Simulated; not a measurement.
Start from `CC[SiH](F)I` and change one atom or group to get `CC[SiH2]F`.

PBE0-D4/def2-TZVP geometries, multiplicity 1. Each molecule was computed in one conformer, which needn't be the lowest.

Elements past krypton have def2 core potentials.

```json
{"property": "HOMO energy (PBE0/def2-TZVPP) / eV", "`CC[SiH](F)I`": "-7.72"}
{"property": "LUMO energy (B3LYP/def2-TZVPP) / eV", "`CC[SiH](F)I`": "-0.36"}
{"property": "HOMO–LUMO gap (PBE/def2-TZVPP) / eV", "`CC[SiH](F)I`": "5.58"}
{"property": "HOMO energy (ωB97M-V/def2-TZVPP) / eV", "`CC[SiH](F)I`": "-9.85"}
{"property": "HOMO energy (B3LYP/def2-TZVPP) / eV", "`CC[SiH](F)I`": "-7.47"}
{"property": "LUMO energy (ωB97M-V/def2-TZVPP) / eV", "`CC[SiH](F)I`": "1.70"}
```

Task: What does the change do to each property? (An estimate is asked.)

Result: the program gave:
```csv
property,`CC[SiH2]F`,shift
HOMO energy (PBE0/def2-TZVPP) / eV,-8.61,-0.89
LUMO energy (B3LYP/def2-TZVPP) / eV,0.21,0.57
HOMO–LUMO gap (PBE/def2-TZVPP) / eV,6.84,1.26
HOMO energy (ωB97M-V/def2-TZVPP) / eV,-10.86,-1.01
HOMO energy (B3LYP/def2-TZVPP) / eV,-8.42,-0.95
LUMO energy (ωB97M-V/def2-TZVPP) / eV,2.12,0.42
```

With PBE0 the HOMO falls by 0.89 eV and the LUMO rises by 0.59 eV, so the gap widens by about 1.48 eV. PBE moves the HOMO by -0.70 eV and ωB97M-V by -1.01 eV.

B3LYP here is the variant with VWN-RPA as its local correlation; programs differ in this.

Spin–orbit coupling is left out; it splits and shifts lone-pair levels of the heavy atoms by tenths of an eV.

Positive LUMOs are unbound, so they and the gaps depend on the basis.

Wall-clock times of runs on species here (11 atoms): PBE0-D4/def2-TZVPP single point (2 runs), 3 to 5.5 s each on 2 threads; B97M-V/def2-TZVPP single point, 8.5 s on 2 threads; PBE0-D4/def2-TZVP relaxation (2 runs), 14 to 22 s each on one NVIDIA H100 GPU, with 2 threads; PBE0-D4/def2-TZVP vibrational analysis, 1.7 min on one NVIDIA H100 GPU, with 2 threads. The processor was AMD EPYC 7R13. The hosts and some GPUs were shared with other jobs. The program was a development build.
